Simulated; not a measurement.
A set of 12 reactions (ligand exchange), with CCSD(T)/CBS values in kJ/mol:

```tsv
reaction	ΔE
`[CH3][SnH2][SiH3]` + `[OH][AlH2]` → `[CH3][SnH2][O][AlH2]` + SiH₄	-12.4
`C[SiH2][SbH][SH]` + `BO` → `BO[SiH2]C` + `[SH][SbH2]`	-51.5
`F[SiH2][CH2][GeH3]` + `O[SiH2]S` → `O[SiH2][S][GeH3]` + `C[SiH2]F`	-54.5
`[GeH3]/[N]=C1\O[SiH2]1` + `NC(=O)S` → `O=C(S)[NH][GeH3]` + `N=C1O[SiH2]1`	-14.2
`[Cl][Al]([Cl])[GeH3]` + `[NH2][GeH3]` → `[GeH3][NH][GeH3]` + `[Cl][AlH][Cl]`	26.5
`BC[O][Al]([F])[SH]` + `B[SiH2]O` → `BO[SiH2]B` + `C[O][Al]([F])[SH]`	-141.6
`[NH2][GeH2][O][GeH2][NH2]` + H–F → `[NH2][GeH2][F]` + `[NH2][GeH2][OH]`	-11.4
`[CH3][Al]([Cl])[BH]S` + CH₃SH → `CSBS` + `[CH3][AlH][Cl]`	-95.7
`N=C([SiH3])[SiH3]` + `[CH3][In]([OH])[F]` → `[CH3][In]([F])[O][SiH3]` + `N=C[SiH3]`	-117.2
`F[B]([AlH2])[SiH3]` + `CO[SiH2]S` → `CO[SiH2]S[SiH3]` + `F[BH][AlH2]`	-93.3
`C[SiH](O)[SbH2]` + `[OH][GeH2][OH]` → `C[SiH](O)[O][GeH2][OH]` + `[SbH3]`	-109.3
`B/C(C)=C/F` + `C=N` → `BN=C` + `C/C=C\F`	-78.3
```

Gas-phase electronic energies from the program, PBE0-D4/def2-TZVP geometries. CCSD(T)/CBS is the MP2 limit (def2-TZVPP, def2-QZVPP) plus CCSD(T) − MP2 in def2-TZVPP, frozen cores. This one scheme is used for every species. Double bonds are as drawn, so ΔE can hold a change between cis and trans. DFT in def2-TZVPP. B3LYP here is the variant with VWN-RPA as its local correlation; programs differ in this. def2 core potentials past Kr. For Ge, In, Sb, Sn outer-core shells are correlated without core-valence functions, which leaves a few kJ/mol of doubt a bond. Scalar relativity is left out up to krypton. One conformer a species, not always the lowest.

Give the mean, mean absolute and largest difference (level minus CCSD(T)/CBS, kJ/mol) for: PBE-D4, PBE0-D4, B3LYP-D4, ωB97X-V, ωB97M-V, PBE, PBE0, HF/def2-TZVPP, MP2/def2-TZVPP, CCSD/def2-TZVPP, HF/def2-QZVPP, SCS-MP2/def2-QZVPP, MP2/CBS(def2), CCSD/CBS(def2). (Best estimate.)

Computed: 
| level | mean | mean absolute | largest |
| --- | --- | --- | --- |
| PBE-D4 | 6.8 | 12.0 | 23.2 |
| PBE0-D4 | 4.2 | 8.0 | 16.3 |
| B3LYP-D4 | -2.0 | 4.7 | -12.9 |
| ωB97X-V | -2.1 | 3.2 | -10.3 |
| ωB97M-V | -2.2 | 3.3 | -8.8 |
| PBE | 6.1 | 13.0 | 20.5 |
| PBE0 | 3.5 | 8.8 | 16.8 |
| HF/def2-TZVPP | -12.7 | 14.0 | -33.2 |
| MP2/def2-TZVPP | -2.6 | 4.2 | -10.2 |
| CCSD/def2-TZVPP | -2.4 | 4.0 | -11.3 |
| HF/def2-QZVPP | -13.7 | 14.9 | -35.8 |
| SCS-MP2/def2-QZVPP | -4.9 | 5.7 | -10.6 |
| MP2/CBS(def2) | -1.5 | 4.3 | -12.9 |
| CCSD/CBS(def2) | -1.3 | 1.6 | -5.2 |

The largest T1 diagnostic in the set is 0.017, for `N=C1O[SiH2]1` (customary mark 0.02).

CCSD(T)/CBS is a level of theory with its own doubt, and the functionals carry their triple-zeta basis error, so these figures describe this set and don't rank the functionals.

Wall-clock times of runs on species here (2 to 14 atoms): PBE-D4/def2-TZVPP single point (48 runs), 0.2 to 15 s each on 2 to 4 threads, plus one NVIDIA H100 GPU for 2 of the runs; wB97X-V/def2-TZVPP single point (48 runs), 0.4 to 20 s each on 2 to 4 threads, plus one NVIDIA H100 GPU for 2 of the runs; MP2/def2-QZVPP single point (37 runs), 5 to 38 s each on 2 to 4 threads, plus one NVIDIA H100 GPU for 3 of the runs; PBE0-D4/def2-TZVP vibrational analysis (40 runs), 1.2 s to 4.2 min each on 2 to 4 threads, plus one NVIDIA H100 GPU for 2 of the runs. They ran on various AMD EPYC, Arm Neoverse and Intel Xeon processors (where recorded). Some hosts and some GPUs were shared with other jobs. The program was a development build.
